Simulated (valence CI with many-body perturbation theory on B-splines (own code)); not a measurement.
Values are calculated unless marked as measured or tabulated.
Md³⁰⁺: input, log and results

Method: configuration interaction combined with many-body perturbation theory (CI+MBPT): three valence electrons over a frozen Dirac-Fock core [Xe] 4f14, radial functions for each j: 6 s, 6 p, 5 d, 5 f, 1 g, with the one-electron correlation potential Σ1 (screened to all orders), the two-electron term Σ2, the three-electron term Σ3, Breit, model QED; selected single and double excitations, second order for the rest, scaled by the run's own slope (own B-spline code, finite nucleus).

Command, and the settings that its task file holds:

```sh
python run_cv.py task.json out
```

```
atom Md  Z=101  mass_number=258  rms_radius_fm=5.8921
core [Xe] 4f14
valence 5d3
avg = 1
basis = S
breit = 1
cap = 10000
capref = 1200
cscale = 1
de = 0.0
dress = 0
eps = 2e-08
extrap = 1
h = 1.1
hh = 1
l2 = 3
lcore = 6
maxit = 60
n2 = 5
natural = 1
nlev = 21
nno = [3, 3, 3, 3, 1]
nroot = 26
nsp = [3, 3, 2, 2, 0]
pt2 = 1
qed = 1
rpa = 1
s1 = 1
s2 = 1
s3 = 1
screen = 1
tol = 2e-05
whole = 1
```

It took 25 s on 1 thread of Arm Neoverse V2, on a shared host.

Log. The first blocks belong to the next ion, which gives the ionisation energy. Fields: 2J, parity (1 odd), roots, reference size, generating configurations, candidates as configurations/state functions, variational space P, stored matrix elements, Davidson steps; e2 is the range of second-order energies in hartree. The first line gives the box (bohr), its intervals, the orbitals and the steps of their self-consistent field. Window is the range of levels sought, series limit the energy at which the first omitted orbital would enter, core excitation an estimate of the first excitation out of the core, left out the lowest levels not solved, and shifts from estimates the range by which levels moved from their first estimate, all in cm⁻¹.

```
rmax 6.1 intervals 30 orbitals 40 references ['5d3', '5d2 5f', '5d2 6s', '5d2 6p', '5d 5f2'] scf 4 t 0.6
2J=4 par=0 roots 2 ref 42 generators 2 cand 293/293 P 291/291 nnz 0 it 0
2J=4 par=0 roots 2 ref 42 generators 6 cand 44/44 P 318/318 nnz 0 it 0
   second order: generators 9 cand 17/17 e2 -0.00000 -0.00000
2J=0 par=0 roots 2 ref 17 generators 3 cand 108/108 P 123/123 nnz 0 it 0
2J=0 par=0 roots 2 ref 17 generators 4 cand 2/2 P 124/124 nnz 0 it 0
   second order: generators 9 cand 1/1 e2 -0.00000 -0.00000
reference levels 376, estimated 19, window 558631 1/cm; series limit 2812331, core excitation 934822
2J=3 par=0 roots 5 ref 39 generators 7 cand 948/2252 P 647/1620 nnz 0 it 4
2J=3 par=0 roots 5 ref 39 generators 11 cand 1050/2414 P 795/2014 nnz 0 it 4
   second order: generators 19 cand 1190/2675 e2 -0.00001 -0.00000
2J=5 par=0 roots 5 ref 45 generators 4 cand 661/1800 P 649/1882 nnz 0 it 4
2J=5 par=0 roots 5 ref 45 generators 9 cand 1160/3165 P 794/2305 nnz 0 it 4
   second order: generators 17 cand 1333/3612 e2 -0.00001 -0.00000
2J=7 par=0 roots 3 ref 38 generators 2 cand 329/817 P 589/1653 nnz 0 it 3
2J=7 par=0 roots 3 ref 38 generators 7 cand 1201/3451 P 717/2020 nnz 0 it 5
   second order: generators 11 cand 1403/4063 e2 -0.00001 -0.00000
2J=1 par=0 roots 2 ref 21 generators 2 cand 286/449 P 554/875 nnz 0 it 0
2J=1 par=0 roots 2 ref 21 generators 6 cand 716/1140 P 682/1091 nnz 0 it 0
   second order: generators 12 cand 1183/1771 e2 -0.00000 -0.00000
2J=9 par=0 roots 3 ref 31 generators 3 cand 242/498 P 516/1334 nnz 0 it 3
2J=9 par=0 roots 3 ref 31 generators 8 cand 801/2093 P 584/1519 nnz 0 it 4
   second order: generators 14 cand 1397/3824 e2 -0.00000 -0.00000
2J=11 par=0 roots 1 ref 19 generators 1 cand 229/425 P 349/764 nnz 0 it 0
2J=11 par=0 roots 1 ref 19 generators 4 cand 1037/2559 P 406/894 nnz 0 it 0
   second order: generators 8 cand 1268/3116 e2 -0.00000 -0.00000
left out: unestimated 1428452, estimated none, shifts from estimates -12 to 4
operators 2.6
```

The Davidson iterations converged. The settings are bad on purpose, so the numbers may not be properties of the ion.

The last digits are not significant, and no measured levels were compared; by estimate large intervals hold to a few tenths of a per cent, small ones and those within an open d or f shell to about a per cent. Only levels of the ground parity were solved; by the run's estimate the other parity begins above the list, which can be wrong where configurations are misplaced.

```
Valence energy                            : -105.9356 hartree
Ionisation energy                         : 923.2 eV (NIST: 920 ± 4 eV (theoretical))
Reference configurations for the orbitals : 5d3, 5d2 5f, 5d2 6s, 5d2 6p, 5d 5f2
Radial orbitals                           : 40
Box radius                                : 6.079 bohr
Largest variational space                 : 2305
Lowest levels                             : (5d3/2^3) J=3/2 0.000, (5d3/2^2 5d5/2) J=5/2 [a] 18.976, (5d3/2^2 5d5/2) J=3/2 20.442, (5d3/2^2 5d5/2) J=7/2 21.838, (5d3/2^2 5d5/2) J=1/2 21.902, (5d3/2^2 5d5/2) J=9/2 21.904, (5d3/2^2 5d5/2) J=5/2 [b] 27.977, (5d3/2 5d5/2^2) J=7/2 [a] 40.408, (5d3/2 5d5/2^2) J=9/2 41.800, (5d3/2 5d5/2^2) J=3/2 [a] 42.841, (5d3/2 5d5/2^2) J=1/2 43.619, (5d3/2 5d5/2^2) J=5/2 [a] 43.830, (5d3/2 5d5/2^2) J=11/2 44.374, (5d3/2 5d5/2^2) J=5/2 [b] 46.346 eV
```

Levels are named by their leading jj configuration (3d3/2^4 stands for four electrons in 3d with j = 3/2), which in mixed levels can hold well under half, so a name can repeat and another be missing. Letters in brackets count levels of one name in rising energy.
